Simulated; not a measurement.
Values are calculated unless marked as measured or tabulated.
Task: The mean radii <r> (bohr) of the occupied orbitals of an atom or ion are listed with their occupations. Code: a radial shooting solver on a logarithmic mesh with Libxc functionals. Model: scalar-relativistic Kohn-Sham, Slater X-alpha with alpha = 0.616, spin-polarised, spherical densities, point nucleus.

| orbital | occ. | <r> |
|---|---|---|
| 1s down | 1 | 0.01197 |
| 1s up | 1 | 0.01197 |
| 2s up | 1 | 0.05026 |
| 2s down | 1 | 0.05026 |
| 2p up | 3 | 0.04815 |
| 2p down | 3 | 0.04815 |
| 3s up | 1 | 0.1301 |
| 3s down | 1 | 0.1301 |
| 3p up | 3 | 0.1365 |
| 3p down | 3 | 0.1365 |
| 3d up | 5 | 0.1248 |
| 3d down | 5 | 0.1248 |
| 4s up | 1 | 0.2794 |
| 4s down | 1 | 0.2794 |
| 4p up | 3 | 0.3053 |
| 4p down | 3 | 0.3053 |
| 4d up | 5 | 0.3155 |
| 4d down | 5 | 0.3155 |
| 4f up | 7 | 0.3054 |
| 4f down | 7 | 0.3053 |
| 5s up | 1 | 0.5664 |
| 5s down | 1 | 0.5661 |
| 5p up | 3 | 0.6442 |
| 5p down | 3 | 0.6438 |
| 5d up | 5 | 0.7450 |
| 5d down | 5 | 0.7446 |
| 6s up | 1 | 1.252 |
| 6s down | 1 | 1.255 |
| 6p up | 3 | 1.616 |
| 6p down | 3 | 1.627 |
| 5f up | 7 | 1.137 |
| 7s up | 1 | 3.932 |
| 7s down | 1 | 3.986 |
| 5f down | 5 | 1.156 |

Name the element and its charge. Open shells, if any, are filled with parallel spins first.

Result: Z = 100, fermium, charge 0: Fm in [Rn] 5f12 7s2. The 1s radius gives Z: for a bare nucleus <r> = (2 gamma + 1)/(2Z) with gamma = sqrt(1 - (Z/c)^2), 0.01184 bohr for Z = 100, and screening makes it slightly larger (0.01197 here). The occupations add up to 100, and the charge is Z minus that.

Cost: the calculation behind this needed 0.37 s of wall time on one thread (processor not recorded).
